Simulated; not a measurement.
Reactions of C4F8, SMILES `FC(=C(F)C(F)(F)F)C(F)(F)F`.

Calculated with an electronic-structure code (gas phase, PBE0-D4/def2-TZVP geometries, no zero-point term in ΔE). CCSD(T)/CBS is the MP2 limit (def2-TZVPP, def2-QZVPP) plus CCSD(T) − MP2 in def2-TZVPP, frozen cores. This one scheme is used for every species, atoms too. For atomizations the MP2-based limit and the directly extrapolated one differ by several kJ/mol either way, and by 10 to 25 for some Ge, Se and Sn compounds, so smaller differences from it don't rank the levels. Double bonds are as drawn, so ΔE can hold a change between cis and trans. Functionals use def2-TZVPP. B3LYP here is the variant with VWN-RPA as its local correlation; programs differ in this. No spin–orbit coupling; open shells (•) take unrestricted orbitals. Spin–orbit coupling would lower the free atoms: a little for C, F. Elements past krypton have def2 core potentials. Bonds to Sn are less sure, by a few kJ/mol each and by 10 to 20 or more in all where they break to atoms, as the def2 sets lack core-valence functions. One conformer a species, not always the lowest.

```csv
reaction,ωB97X-V (eV),B3LYP-D4 (eV)
`F/C(=C(\F)C(F)(F)F)C(F)(F)F` + H₂ → `F/C=C(\F)C(F)(F)F` + `FC(F)F`,-0.90,-0.95
`F/C(=C(\F)C(F)(F)F)C(F)(F)F` → `FC(F)=C(F)C(F)(F)F` + `F[C]F`,2.79,2.68
`F/C(=C(\F)C(F)(F)F)C(F)(F)F` + `[OH][SnH2][F]` → `[F][SnH2][O]C(F)(F)F` + `F/C=C(\F)C(F)(F)F`,-0.66,-0.64
`F/C(=C(\F)C(F)(F)F)C(F)(F)F` + H–F → `FC(F)=C(F)C(F)(F)F` + `FC(F)F`,0.09,0.07
`F/C(=C(\F)C(F)(F)F)C(F)(F)F` + `C=CCS` → `C=CCSC(F)(F)F` + `F/C=C(\F)C(F)(F)F`,-0.24,-0.27
`F/C(=C(\F)C(F)(F)F)C(F)(F)F` → 4 C• + 8 F•,54.09,53.30
```

(1) Give the CCSD(T)/CBS values in the same order. (An estimate is asked.)

Largest T1 diagnostic: 0.017, for `F[C]F`.

Answers

(1) The program gave: -0.96, 2.76, -0.62, 0.23, -0.26, 53.61 eV.

Wall-clock times of runs on species here (2 to 13 atoms): PBE0-D4/def2-TZVPP single point (11 runs), 0.05 to 6.5 s each on 2 to 8 threads, plus one NVIDIA H100 GPU for 3 of the runs; PBE0-D4/def2-TZVP vibrational analysis (9 runs), 0.15 s to 2.4 min each on 2 to 8 threads, plus one NVIDIA H100 GPU for 2 of the runs. They ran on various AMD EPYC and Arm Neoverse processors (where recorded). Some hosts and some GPUs were shared, so the times are rough. The program was a development build.
